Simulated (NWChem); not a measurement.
|  | SMILES | formula | geometry optimised at |
|---|---|---|---|
| A | [Cu][F] | CuF | PBE0/def2-SVP |
| B | [F][PbH] | PbHF, singlet | PBE0-D3(BJ)/def2-TZVP |
| C | [Pb]([F])[Cl] | PbClF, singlet | PBE0/def2-SVP |
| D | [F][Bi]([F])[F] | BiF3 | PBE-D3(BJ)/def2-SVP |

Task: Rank by vertical ionisation energy (ΔSCF), lowest first, as NWChem gives it at BHandHLYP/def2-SVPD; def2 core potentials past Kr.

Result: B (9.55 eV), A (10.48 eV), C (10.83 eV), D (12.93 eV)
